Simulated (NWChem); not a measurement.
B$_{2}$H$_{6}$; SMILES of its parts B.B

```xyz
8

B      0.0000     0.8812     0.0000
B      0.0000    -0.8812     0.0000
H      0.0000     0.0000     0.9937
H      1.0513     1.4670     0.0000
H     -1.0513     1.4670     0.0000
H      0.0000     0.0000    -0.9937
H      1.0513    -1.4670     0.0000
H     -1.0513    -1.4670     0.0000
```
Atoms are numbered in this order, from 1.

All runs: NWChem. Structure relaxed at the PBE0/def2-SVP level. Total energies compare along this basis series because the functional is fixed.

```json
[
 {"level": "PBE/def2-SVP", "basis functions": "58", "energy (Ha)": "-53.1243", "highest occupied level (eV)": "-7.70", "orbital gap (eV)": "5.75"},
 {"level": "PBE/def2-SVPD", "basis functions": "88", "energy (Ha)": "-53.1295", "highest occupied level (eV)": "-7.80", "orbital gap (eV)": "5.75"},
 {"level": "PBE/def2-TZVP", "basis functions": "98", "energy (Ha)": "-53.1865", "highest occupied level (eV)": "-7.80", "orbital gap (eV)": "5.78"},
 {"level": "PBE/def2-TZVPP", "basis functions": "146", "energy (Ha)": "-53.1879", "highest occupied level (eV)": "-7.80", "orbital gap (eV)": "5.78"}
]
```
